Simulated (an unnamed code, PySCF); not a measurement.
Al2(mu-OMe)2(H)4 (C₂H₁₀Al₂O₂), SMILES [O](C)[AlH2].[O](C)[AlH2] (of the two monomers; the molecule is their bridged dimer), neutral, multiplicity 1. Atoms are numbered in the order given.

```xyz
16

Al     0.0000     0.0000     1.4222
Al     0.0000     0.0000    -1.4222
O     -1.1951    -0.1722     0.0000
C     -2.5937     0.0212     0.0000
H     -2.9000     0.5916     0.8911
H     -3.1162    -0.9481     0.0000
H     -2.9000     0.5916    -0.8911
H     -0.3232     1.3508     2.1989
H      0.3232    -1.3508     2.1989
O      1.1951     0.1722     0.0000
C      2.5937    -0.0212     0.0000
H      2.9000    -0.5916    -0.8911
H      2.9000    -0.5916     0.8911
H      3.1162     0.9481     0.0000
H     -0.3232     1.3508    -2.1989
H      0.3232    -1.3508    -2.1989
```
Charge 0, spin multiplicity 1.

Coordinates come from a PBE0-D3(BJ)/def2-SVP optimisation. The isomer is the one that the SMILES or the coordinates give; other isomers of the formula were not compared.

Two levels are set side by side: PBE-D3(BJ)/def2-SVP (unnamed code) and PBE0-D3(BJ)/def2-SVP (unnamed code). Each level has its own optimised geometry; the coordinates shown are those of the second. Frequencies come from the Hessian of PySCF at each geometry. Differences are taken from unrounded values.

| quantity | PBE0-D3(BJ) |
|---|---|
| mean bond length (Å) | 1.536 |
| bond Al1–Al2 (Å) | 2.844 |
| bond Al1–O3 (Å) | 1.866 |
| bond Al1–O10 (Å) | 1.866 |
| bond Al2–O3 (Å) | 1.866 |
| bond Al2–O10 (Å) | 1.866 |
| bond O3–C4 (Å) | 1.412 |
| bond O10–C11 (Å) | 1.412 |
| bond Al1–H8 (Å) | 1.591 |
| bond Al1–H9 (Å) | 1.591 |
| bond Al2–H15 (Å) | 1.591 |
| bond Al2–H16 (Å) | 1.591 |
| bond C4–H5 (Å) | 1.101 |
| bond C4–H6 (Å) | 1.101 |
| bond C4–H7 (Å) | 1.101 |
| bond C11–H12 (Å) | 1.101 |
| bond C11–H13 (Å) | 1.101 |
| highest harmonic wavenumber (cm⁻¹) | 3147 |
| mean harmonic wavenumber (cm⁻¹) | 1204 |
| zero-point energy (kcal/mol) | 72.32 |

Task: What does PBE-D3(BJ) give, and how far is it from PBE0-D3(BJ)? (Estimate from the structure and the level; the computed values follow.)

Result: 
```
quantity                            PBE-D3(BJ)  PBE-D3(BJ) minus PBE0-D3(BJ)
----------------------------------  ----------  ----------------------------
mean bond length (Å)                     1.548                         0.013
bond Al1–Al2 (Å)                         2.868                         0.023
bond Al1–O3 (Å)                          1.884                         0.018
bond Al1–O10 (Å)                         1.884                         0.018
bond Al2–O3 (Å)                          1.884                         0.018
bond Al2–O10 (Å)                         1.884                         0.018
bond O3–C4 (Å)                           1.427                         0.015
bond O10–C11 (Å)                         1.427                         0.015
bond Al1–H8 (Å)                          1.601                         0.010
bond Al1–H9 (Å)                          1.601                         0.010
bond Al2–H15 (Å)                         1.601                         0.010
bond Al2–H16 (Å)                         1.601                         0.010
bond C4–H5 (Å)                           1.110                         0.009
bond C4–H6 (Å)                           1.110                         0.009
bond C4–H7 (Å)                           1.110                         0.009
bond C11–H12 (Å)                         1.110                         0.009
bond C11–H13 (Å)                         1.110                         0.009
highest harmonic wavenumber (cm⁻¹)        3048                           -99
mean harmonic wavenumber (cm⁻¹)           1165                           -40
zero-point energy (kcal/mol)             69.94                         -2.37
```

Exact exchange shortens and stiffens bonds; PBE has none. Differences between two approximate levels are no errors against the true value.
